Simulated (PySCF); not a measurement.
## C₆ coefficients of unlike pairs at PBE

Calculated with PySCF 2.14 from the dipole response of each species, C₆(A,B) = (3/π) ∫ α_A(iu) α_B(iu) du, in atomic units, from isotropic polarisabilities. For ions this is the dispersion term alone; charge-induced terms of lower order in 1/R come first.

```tsv
species	configuration	basis	relativity	α (bohr³)	C₆ (like pair)
Pd⁺	[Kr] 4d9 (2D)	def2-QZVPPD with the def2 core potential (28 electrons) (7s5p4d4f2g)	core potential	12.45	76.34
Rh³⁺	[Kr] 4d6 (5D)	aug-cc-pVTZ-PP with one added diffuse shell each of s, p, d, f, g type with ECP28MDF (7s7p6d4f3g)	core potential	4.865	22.20
Ir	[Xe] 4f14 5d7 6s2 (4F)	x2c-TZVPPall with one added diffuse shell each of s, p, d, f type (12s8p8d4f1g)	spin-free X2C	47.43	515.5
Rn	[Rn] (1S)	aug-cc-pVTZ-DK3 (9s8p6d3f)	spin-free X2C	35.38	434.3
```

Question: Estimate C₆ for Ir with Pd⁺.

Answer: The integral gives 188.2. The combination rule 2 C_A C_B / (C_A α_B/α_A + C_B α_A/α_B) gives 184.7 and the geometric mean 198.4.

No spin-orbit coupling is included.

The other pairs:

```tsv
pair	C₆
Rh³⁺, Pd⁺	40.08
Ir, Rh³⁺	91.61
Rn, Rh³⁺	88.78
Rn, Ir	467.7
Rn, Pd⁺	178.0
```
